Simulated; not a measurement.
Basis sets compared for cis-NiI2(PMe2H)2 (C4H14I2NiP2). Charge 0, multiplicity 1. Geometry r2SCAN-D4/def2-SVP. The program on 6 threads of Intel Xeon on a shared host; times are rough, and most runs start from earlier orbitals.

```xyz
23

Ni    0.3093    0.9913    0.7587
I     0.0164    1.4323    3.2437
I     1.3035    3.2844    0.3017
P     0.4981    0.6545   -1.3405
C    -0.5194    1.6864   -2.4601
C     2.1683    0.6536   -2.0910
H     0.0598   -0.6404   -1.7589
H    -1.5721    1.6390   -2.1449
H    -0.4304    1.3274   -3.4973
H    -0.1794    2.7289   -2.3850
H     2.5913    1.6651   -2.0142
H     2.8180   -0.0394   -1.5366
H     2.1113    0.3397   -3.1450
P    -0.5192   -0.9357    1.1534
C     0.3747   -2.0696    2.2795
C    -2.2660   -1.0144    1.6979
H    -0.5982   -1.7769    0.0002
H     1.4206   -2.1612    1.9517
H    -0.1004   -3.0630    2.2729
H     0.3629   -1.6450    3.2930
H    -2.3477   -0.5413    2.6867
H    -2.8952   -0.4550    0.9902
H    -2.6065   -2.0606    1.7439
```

In the def2 sets I takes a core potential; there is no spin–orbit coupling. The restricted singlet is unstable towards broken spin symmetry in Hartree–Fock (as tested in another run); at PBE-D4/def2-SVP, PBE-D4/def2-TZVP, PBE0-D4/def2-SVP, PBE0-D4/def2-TZVP this wasn't settled. The order of the spin states hangs on the level: the triplet lies 0.16 eV below the singlet at PBE0-D4/def2-TZVP, but 0.37 eV above it at PBE-D4/def2-TZVP.

```csv
level,functions,energy (Eh),HOMO (eV),LUMO (eV),wall time
PBE-D4/def2-SVP,245,-2946.1366,-4.69,-2.84,7.5 s
PBE0-D4/def2-SVP,245,-2946.2621,-5.73,-1.82,16 s
```

Question: Estimate the rows for PBE-D4/def2-TZVP (with forces), PBE0-D4/def2-TZVP.

Answer: 
```csv
level,functions,energy (Eh),HOMO (eV),LUMO (eV),wall time
PBE-D4/def2-TZVP (with forces),427,-2946.8079,-4.91,-3.00,26 s
PBE0-D4/def2-TZVP,427,-2946.9147,-5.85,-2.01,52 s
```
